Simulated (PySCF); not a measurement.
Intended: C6H11B, singlet, geometry from GFN2-xTB, CASSCF(8,7)/STO-3G (PySCF).

Here is a job for PySCF.
```python
from pyscf import gto, scf, mcscf
import numpy

mol = gto.M(
    atom='''
B    -0.384516    0.768424    0.845792
C     0.198354   -0.317761    1.834674
C     0.317936   -1.706229    1.296719
C     1.457872   -2.312736    1.020913
H    -0.421826   -0.338973    2.737360
H     1.183211    0.027588    2.166004
H    -0.620828   -2.215364    1.116413
H     2.409310   -1.833143    1.187445
H     1.494395   -3.310730    0.617731
C    -0.731021    0.396900   -0.646779
C    -0.888264    1.558129   -1.574203
C    -0.121819    1.784969   -2.624850
H    -1.686594   -0.142171   -0.606915
H    -0.009276   -0.312049   -1.060185
H    -1.682777    2.249696   -1.323709
H     0.678704    1.115469   -2.896199
H    -0.256980    2.644694   -3.259055
H    -0.563107    1.853236    1.253307
''',
    basis='sto-3g',
    charge=0,
    spin=0,
    verbose=3,
)

mf = scf.RHF(mol)
mf.kernel()
mc = mcscf.CASSCF(mf, 7, 8)
mc.fix_spin_(ss=0.0)
mc.max_cycle_macro = 1
mc.kernel()
occ = numpy.linalg.eigvalsh(mc.fcisolver.make_rdm1(mc.ci, mc.ncas, mc.nelecas))[::-1]
ss = mc.fcisolver.spin_square(mc.ci, mc.ncas, mc.nelecas)[0]
print('natural occupations', occ.round(4), ' <S^2>', round(ss, 4))
```

The log (banner, timings and long lists left out):

```
converged SCF energy = -255.127671393236
CASSCF energy = -255.209781365978
CASCI E = -255.209781365978  E(CI) = -9.85387335338947  S^2 = 0.0000000
natural occupations [1.9997e+00 1.9991e+00 1.8871e+00 1.8865e+00 1.1380e-01 1.1270e-01
 1.1000e-03]  <S^2> 0.0
```

**Question.** Find the mistake and give the fix.

**Answer.** max_cycle_macro is too small. The orbital optimisation stops unconverged after one macro-iteration, at -255.20978 Eh, and the log shown gives no warning of it. Mend: leave the default.
```diff
 mc.fix_spin_(ss=0.0)
-mc.max_cycle_macro = 1
 mc.kernel()
```
The mended run converges to -255.22255 Eh.
